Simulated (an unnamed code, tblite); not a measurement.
Removing an electron: Ru(C6H6)Cl2(py) (C11H11Cl2NRu). Charge 0, multiplicity 1. Geometry: PBE-D4/def2-SVP. The unnamed code, gas phase; energy differences of separate SCF runs; the oxidised species was run as a doublet alone.

Cartesian coordinates in Å:
```
Ru -0.8642 0.8290 -0.1739
C 0.7181 0.8584 -1.6398
C -0.4680 0.3827 -2.2945
C -1.6689 1.1441 -2.1612
C -1.6823 2.3986 -1.4656
C -0.4778 2.8547 -0.8436
C 0.7438 2.1172 -0.9560
H 1.6153 0.2183 -1.6197
H -0.4828 -0.6015 -2.7847
H -2.6188 0.7146 -2.5124
H -2.6285 2.9310 -1.2994
H -0.5143 3.7351 -0.1851
H 1.6480 2.4512 -0.4274
Cl -2.8203 -0.4661 0.2527
Cl -1.0713 1.7497 2.0152
N 0.1434 -0.7455 0.7925
C 1.0981 -0.4837 1.7146
C 1.8502 -1.5042 2.3063
C 1.6027 -2.8353 1.9427
C 0.5967 -3.0976 1.0024
C -0.1176 -2.0285 0.4512
H 1.2073 0.5751 1.9936
H 2.6148 -1.2456 3.0527
H 2.1796 -3.6575 2.3928
H 0.3500 -4.1246 0.6970
H -0.9531 -2.1697 -0.2505
```

In the def2 sets Ru takes a core potential; there is no spin–orbit coupling. The xTB rows come from tblite. LC-ωPBE has ω = 0.4 bohr⁻¹. B3LYP takes the VWN-RPA correlation. Single mean-field runs in def2-TZVP are fitted with def2-universal-jkfit.

(1) Estimate orbital energies and vertical ionisation energies at: GFN1-xTB; GFN2-xTB; PBE-D4/def2-TZVP; r2SCAN-D4/def2-TZVP; B3LYP-D4/def2-TZVP; PBE0-D4/def2-TZVP; LC-ωPBE/def2-TZVP.

Results:

(1) 
```json
{"level": "GFN1-xTB", "−HOMO (eV)": "10.77", "vertical IE (eV)": "13.04", "−LUMO (eV)": "8.67", "HOMO–LUMO gap (eV)": "2.11", "remarks": "–"}
{"level": "GFN2-xTB", "−HOMO (eV)": "9.48", "vertical IE (eV)": "11.78", "−LUMO (eV)": "8.01", "HOMO–LUMO gap (eV)": "1.47", "remarks": "–"}
{"level": "PBE-D4/def2-TZVP", "−HOMO (eV)": "4.87", "vertical IE (eV)": "7.22", "−LUMO (eV)": "2.54", "HOMO–LUMO gap (eV)": "2.32", "remarks": "–"}
{"level": "r2SCAN-D4/def2-TZVP", "−HOMO (eV)": "5.06", "vertical IE (eV)": "7.28", "−LUMO (eV)": "2.42", "HOMO–LUMO gap (eV)": "2.65", "remarks": "restricted SCF unstable in HF (singlet)"}
{"level": "B3LYP-D4/def2-TZVP", "−HOMO (eV)": "5.82", "vertical IE (eV)": "7.44", "−LUMO (eV)": "1.85", "HOMO–LUMO gap (eV)": "3.97", "remarks": "restricted SCF unstable in HF (singlet)"}
{"level": "PBE0-D4/def2-TZVP", "−HOMO (eV)": "6.05", "vertical IE (eV)": "7.44", "−LUMO (eV)": "1.66", "HOMO–LUMO gap (eV)": "4.39", "remarks": "restricted SCF unstable in HF (singlet)"}
{"level": "LC-ωPBE/def2-TZVP", "−HOMO (eV)": "8.60", "vertical IE (eV)": "7.68", "−LUMO (eV)": "-0.42", "HOMO–LUMO gap (eV)": "9.02", "remarks": "restricted SCF unstable in HF (singlet)"}
```

Relaxing the oxidised species (PBE-D4/def2-SVP) changes its energy by -0.26 eV at PBE-D4/def2-TZVP, so the adiabatic ionisation energy to this nearest minimum is 6.96 eV. At PBE0-D4/def2-TZVP it is 7.09 eV.  Run but left out: B2PLYP/def2-TZVP (singlet: restricted singlet, unstable in another Hartree–Fock run and untested here).  Raw xTB energy differences between charge states are shifted by several eV; the methods need an empirical correction for them.

Wall time of the runs with 26 atoms in the input: PBE-D4/def2-TZVP single point in the unnamed code (3 runs), 3.3 to 12 s each on one NVIDIA H100 GPU, with 2 threads; B3LYP-D4/def2-TZVP single point in the unnamed code (2 runs), 7 to 15 s each on one NVIDIA H100 GPU, with 2 threads; PBE0-D4/def2-TZVP single point in the unnamed code (2 runs), 6 to 17 s each on one NVIDIA H100 GPU, with 2 threads; LC-wPBE/def2-TZVP single point in the unnamed code (2 runs), 5.5 to 19 s each on one NVIDIA H100 GPU, with 2 threads; r2SCAN-D4/def2-TZVP single point in the unnamed code (2 runs), 7 to 17 s each on one NVIDIA H100 GPU, with 2 threads. They ran on 2 threads of AMD EPYC 7R13, plus one NVIDIA H100 GPU. The times give a sense of scale, and aren't a controlled comparison. The hosts and some GPUs were shared, and the unnamed code was a development build.
